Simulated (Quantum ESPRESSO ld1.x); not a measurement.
Values are calculated unless marked as measured or tabulated.
All-electron atom: Fm XXVII in [Xe] 4f14 5d6.

Level of theory: Dirac Kohn-Sham, PBEsol, spin-unpolarised, spherical densities, point nucleus; open shells are shared between the two j in proportion to 2j + 1 (ld1.x of Quantum ESPRESSO 7.5).

Energy parts (hartree):
total: -34654.77
kinetic: 45018.03
electron-nucleus: -89964.32
Hartree: 10816.56
exchange-correlation: -525.05

Orbitals (lengths in bohr, moments of r in powers of bohr; r(max) is where P^2 peaks):
orbital  occ.  eigenvalue (hartree)  r(max)       <r^4>      <r^2>  small-component weight
1s1/2       2              -5263.01  0.0069   1.231e-07  0.0002040                1.56e-01
2s1/2       2              -1035.89   0.042  0.00001596   0.002965                3.74e-02
2p1/2       2              -1001.75   0.030   8.898e-06   0.002004                3.75e-02
2p3/2       4              -786.633   0.040  0.00001968   0.003160                3.05e-02
3s1/2       2              -286.789   0.120   0.0005666    0.01927                1.30e-02
3p1/2       2              -271.405   0.111   0.0004735    0.01716                1.29e-02
3p3/2       4              -220.689   0.130   0.0008410    0.02318                1.09e-02
3d3/2       4              -197.418   0.100   0.0005199    0.01719                1.08e-02
3d5/2       6              -187.687   0.105   0.0006085    0.01876                1.03e-02
4s1/2       2              -94.3063   0.266     0.01090    0.08733                4.91e-03
4p1/2       2              -87.2341   0.262     0.01085    0.08616                4.80e-03
4p3/2       4              -73.3247   0.300     0.01792     0.1113                4.00e-03
4d3/2       4              -62.4222   0.286     0.01769     0.1078                3.79e-03
4d5/2       6              -59.9412   0.295     0.02014     0.1153                3.61e-03
4f5/2       6              -45.6186   0.245     0.01796     0.1027                3.28e-03
4f7/2       8              -44.9198   0.249     0.01907     0.1060                3.21e-03
5s1/2       2              -39.2692   0.533      0.1525     0.3339                1.85e-03
5p1/2       2              -36.2567   0.542      0.1689     0.3497                1.76e-03
5p3/2       4              -32.1816   0.611      0.2566     0.4328                1.51e-03
5d3/2     2.4              -27.6467   0.630      0.3178     0.4768                1.35e-03
5d5/2     3.6              -26.9507   0.651      0.3511     0.5018                1.30e-03

The highest occupied level is 5d5/2 at -733.37 eV. Summed over all electrons, <r^2> = 9.799 bohr^2, which gives a Langevin (diamagnetic) susceptibility term of -7.76 x 10^-6 cm^3/mol.

Cost: the run behind this needed 0.71 s of wall time on one thread (processor not recorded).
